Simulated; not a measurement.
Input (CCSDT/def2-SVP):

Input:
```yaml
crystal:
  periodic: [false, false, false]
  atoms:
    - {symbol: Ge, position_ang: [-0.00000000, -0.00000000, -0.76210370]}
    - {symbol: Cl, position_ang: [0.00000000, 0.00000000, 1.43454814]}
basis:
  gaussian:
    orbitals: def2-SVP
magnetization: {spin_polarized: true, initial_magnetization: 1}
correlation: {method: ccsdt, electrons: outside_noble_gas}
```

Output:

```
Functional definition: HF
integrals: 0.04 GiB planned
750 factors; integrals over basis functions are off by at most 1.8e-7 eV
mean field: 0.23 GiB planned
mean field evaluation 1: about -68965.8653 eV, gradient 8.6e0 eV
mean field evaluation 2: about -68965.8774 eV, gradient 8.6e0 eV
mean field evaluation 4: about -68966.5295 eV, gradient 1.1e0 eV
mean field evaluation 8: about -68966.5502 eV, gradient 1.0e-3 eV
mean field evaluation 16: about -68966.5161 eV, gradient 1.1e0 eV
mean field evaluation 32: about -68966.2365 eV, gradient 2.2e0 eV
mean field evaluation 64: about -68961.9896 eV, gradient 2.2e0 eV
mean field evaluation 96: about -68962.6714 eV, gradient 4.6e0 eV
mean field evaluation 128: about -68966.5502 eV, gradient 4.0e-4 eV
mean field -68966.55023285 eV, -2534.4739738505 hartree, gradient 2.9e-6 eV, S^2 0.763210; 4 other end points of the search recorded, 0 dependent functions left out
19 core orbitals not correlated
reference -68966.55023285 eV, -2534.4739738505 hartree; 6, 5 occupied and 25, 26 virtual orbitals, 750 factors
second order -5.08637431 eV of doubles, -0.00000000 eV of singles
coupled cluster: 0.13 GiB planned
cycle   1  -5.54237556 eV  change   -4.6e-1 eV  update   7.9e-2
cycle   2  -5.79526069 eV  change   -2.5e-1 eV  update   3.8e-2
cycle   3  -5.95413073 eV  change   -1.6e-1 eV  update   2.6e-2
cycle   4  -5.94215039 eV  change    1.2e-2 eV  update   7.5e-3
cycle   5  -5.94186234 eV  change    2.9e-4 eV  update   4.3e-3
cycle   6  -5.94418225 eV  change   -2.3e-3 eV  update   1.9e-3
cycle   7  -5.94436653 eV  change   -1.8e-4 eV  update   9.1e-4
cycle   8  -5.94428597 eV  change    8.1e-5 eV  update   3.8e-4
cycle   9  -5.94437907 eV  change   -9.3e-5 eV  update   2.2e-4
cycle  10  -5.94432747 eV  change    5.2e-5 eV  update   1.2e-4
cycle  11  -5.94436157 eV  change   -3.4e-5 eV  update   5.9e-5
cycle  12  -5.94437776 eV  change   -1.6e-5 eV  update   2.6e-5
cycle  13  -5.94437734 eV  change    4.2e-7 eV  update   1.1e-5
cycle  14  -5.94438887 eV  change   -1.2e-5 eV  update   5.9e-6
cycle  15  -5.94439171 eV  change   -2.8e-6 eV  update   2.5e-6
cycle  16  -5.94439297 eV  change   -1.3e-6 eV  update   1.2e-6
Total energy: -68972.49462582 eV, -2534.6924262628 hartree
```
